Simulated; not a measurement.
Input (B3LYP-D3(BJ)/def2-TZVP):

Input:
```yaml
crystal:
  periodic: [false, false, false]
  atoms:
    - {symbol: C, position_ang: [-1.37583784, 0.41176212, 0.16830993]}
    - {symbol: C, position_ang: [-0.99342788, -1.04303265, -0.15962784]}
    - {symbol: C, position_ang: [0.51367761, -1.03503129, -0.40092736]}
    - {symbol: C, position_ang: [1.03043890, 0.13566223, 0.49435261]}
    - {symbol: C, position_ang: [-0.06035533, 1.19399607, 0.19506549]}
    - {symbol: N, position_ang: [2.33711675, 0.50025160, 0.22242762]}
    - {symbol: H, position_ang: [-1.86803225, 0.46560092, 1.13905402]}
    - {symbol: H, position_ang: [-2.05833382, 0.82854738, -0.57190868]}
    - {symbol: H, position_ang: [-1.23219329, -1.69565094, 0.67983741]}
    - {symbol: H, position_ang: [-1.52257279, -1.41880230, -1.03498823]}
    - {symbol: H, position_ang: [0.74577361, -0.80063274, -1.44106624]}
    - {symbol: H, position_ang: [1.00089610, -1.97059837, -0.13566943]}
    - {symbol: H, position_ang: [0.97462323, -0.18172908, 1.54312632]}
    - {symbol: H, position_ang: [-0.04895415, 1.98311493, 0.94549542]}
    - {symbol: H, position_ang: [0.14603680, 1.64318528, -0.77914770]}
    - {symbol: H, position_ang: [2.41466175, 0.92768981, -0.70016936]}
basis:
  gaussian:
    orbitals: def2-TZVP
hamiltonian:
  xc: b3lyp
  dispersion: d3bj
magnetization: {spin_polarized: true, initial_magnetization: 1}
relax: {f_tol: 0.002, max_steps: 150}
```

End of the output:

```
1495 factors; their error is unknown
0.37 GiB of the device are held for the grids
1.46 GiB of device memory are held for the factors and their scratch space
mean field: 1.76 GiB planned
mean field -6839.18412764 eV, -251.3353809253 hartree, gradient 2.5e-5 eV, S^2 0.753887; 0 other end points of the search recorded, 0 dependent functions left out
the calculation of the forces begins
reference -6839.18441537 eV, -251.3353914991 hartree; 24, 23 occupied and 222, 223 virtual orbitals, 1495 factors
relax step  12: F+E_penalty+E_count = -6839.80295052 eV  Δ(F+E_penalty+E_count) = -2.167e-6 eV  max|allowed force component| = 2.598e-3 eV/Å  Δτ_max = 0.0023 Å  (35 SCF iters, accepted)
these checks for a lower state are left out or cut short: starts, cluster_reference, orbital_swaps, neighbouring_geometries, increment
integrals: 0.18 GiB planned
1495 factors; their error is unknown
0.37 GiB of the device are held for the grids
1.46 GiB of device memory are held for the factors and their scratch space
mean field: 1.76 GiB planned
mean field -6839.18411602 eV, -251.3353804981 hartree, gradient 1.4e-5 eV, S^2 0.753887; 0 other end points of the search recorded, 0 dependent functions left out
the calculation of the forces begins
reference -6839.18440374 eV, -251.3353910717 hartree; 24, 23 occupied and 222, 223 virtual orbitals, 1495 factors
relax step  13: F+E_penalty+E_count = -6839.80295110 eV  Δ(F+E_penalty+E_count) = -5.790e-7 eV  max|allowed force component| = 1.275e-3 eV/Å  Δτ_max = 0.0011 Å  (37 SCF iters, accepted)
integrals: 0.18 GiB planned
1495 factors; their error is unknown
0.37 GiB of the device are held for the grids
1.46 GiB of device memory are held for the factors and their scratch space
mean field: 1.76 GiB planned
mean field evaluation 128: about -6839.2312 eV, gradient 3.3e-2 eV
mean field -6839.18411602 eV, -251.3353804981 hartree, gradient 2.3e-5 eV, S^2 0.753887; 1 other end points of the search recorded, 0 dependent functions left out
the calculation of the forces begins
reference -6839.18440374 eV, -251.3353910717 hartree; 24, 23 occupied and 222, 223 virtual orbitals, 1495 factors
Total energy: -6839.80323882 eV, -251.3581328416 hartree
Atom 0 at    -1.378567     0.412404     0.191438 Å, force    -0.001034     0.000374     0.000498 eV/Å
Atom 1 at    -0.993075    -1.043548    -0.186133 Å, force    -0.000463    -0.000461    -0.000570 eV/Å
Atom 2 at     0.534187    -1.037161    -0.380012 Å, force     0.000451     0.000028     0.000470 eV/Å
Atom 3 at     1.019919     0.141396     0.493979 Å, force     0.000755     0.001278     0.000236 eV/Å
Atom 4 at    -0.060206     1.207277     0.200629 Å, force    -0.000015    -0.000699    -0.000203 eV/Å
Atom 5 at     2.360389     0.562599     0.238635 Å, force     0.000747    -0.000189     0.000052 eV/Å
Atom 6 at    -1.842541     0.438654     1.178230 Å, force    -0.000051    -0.000083    -0.000233 eV/Å
Atom 7 at    -2.097048     0.843926    -0.505673 Å, force     0.000083    -0.000147     0.000131 eV/Å
Atom 8 at    -1.269581    -1.729715     0.615381 Å, force     0.000049     0.000312    -0.000099 eV/Å
Atom 9 at    -1.505378    -1.386940    -1.085024 Å, force    -0.000266     0.000002     0.000108 eV/Å
Atom 10 at     0.790476    -0.824284    -1.422409 Å, force    -0.000036     0.000102     0.000188 eV/Å
Atom 11 at     1.010496    -1.978662    -0.108950 Å, force     0.000033     0.000103    -0.000052 eV/Å
Atom 12 at     0.945226    -0.150853     1.547643 Å, force    -0.000138    -0.000335    -0.000499 eV/Å
Atom 13 at    -0.048216     2.020636     0.925250 Å, force    -0.000106    -0.000117    -0.000145 eV/Å
Atom 14 at     0.137568     1.638934    -0.785348 Å, force     0.000209     0.000012     0.000142 eV/Å
Atom 15 at     2.399868     0.829668    -0.753472 Å, force    -0.000218    -0.000181    -0.000024 eV/Å
Dipole moment:    -0.419153    -0.055352    -0.215264 e Å
```

It need not be the lowest isomer of its formula.
